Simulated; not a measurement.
# Relative stability

The two ends of one reaction step of C₃H₉Al, closed shell (PBE0-D4/def2-TZVP).

A:

Al1  (0.001, -0.001, -0.001)
C2  (0.745, 0.600, 1.708)
C3  (-0.378, -1.900, -0.291)
H4  (0.498, -2.519, -0.069)
C5  (-0.366, 1.299, -1.418)
H6  (0.050, 1.279, 2.215)
H7  (0.968, -0.218, 2.398)
H8  (1.668, 1.172, 1.558)
H9  (-0.701, -2.129, -1.310)
H10  (-1.169, -2.242, 0.388)
H11  (-1.378, 1.180, -1.818)
H12  (0.313, 1.144, -2.265)
H13  (-0.251, 2.337, -1.095)
(Å)

B:

```
atom    x (Å)    y (Å)    z (Å)
 Al1  -0.5538  -0.3715  -0.6777
  C2   0.9552   0.2227   1.5162
  C3  -0.9700  -2.0701  -0.3166
  H4   1.3060  -0.4737   0.7422
  C5  -0.2901   1.3952  -1.4451
  H6  -0.1393   0.2714   1.5767
  H7   1.3007  -0.1779   2.4684
  H8   1.3653   1.2149   1.3427
  H9  -1.5856  -2.6816  -0.9695
 H10  -0.6560  -2.5702   0.5948
 H11  -0.8078   1.4557  -2.4068
 H12   0.7672   1.6042  -1.6235
 H13  -0.6919   2.1811  -0.8017
```

Basis: def2-TZVPP; cores frozen in the correlated methods. B3LYP uses VWN-RPA correlation.

Which structure is lower at CCSD(T), and by how much? (To be estimated.)

Computed: A, by 248.1 kJ/mol (electronic energy, against the other). By their contacts, A is C₃H₉Al ([CH3][Al]([CH3])[CH3]) and B is a complex of C₂H₅Al ([CH2][Al][CH3]) + CH₄.

All methods give the same order:

```
      method  E(B) − E(A) (kJ/mol)
       SPW92                 239.3
      PBE-D4                 233.6
     BLYP-D4                 226.4
   r2SCAN-D4                 247.5
      B97M-V                 249.9
     PBE0-D4                 251.4
    B3LYP-D4                 242.6
  r2SCAN0-D4                 258.5
    BHLYP-D4                 260.6
CAM-B3LYP-D4                 255.9
     wB97X-V                 262.1
     wB97M-V                 252.1
      B2PLYP                 248.4
    PBE-QIDH                 261.4
  RPA on PBE                 242.8
          HF                 275.8
         MP2                 251.8
        CCSD                 255.5
     CCSD(T)                 248.1
```

No T1 diagnostic of these runs exceeds 0.013.

Labels in which every atom is bracketed show which atoms are joined, not bond orders.

For scale, one of the runs: CCSD(T)/def2-TZVPP, 261 basis functions, launched by `dft run in.yaml --threads 4 --pin off --events-out ev --progress --plain --max-ram 9574MiB`. Time: 90 s of wall clock on 4 CPU threads of an Arm Neoverse V2; the host was shared. Peak host memory: 6.1 GiB.
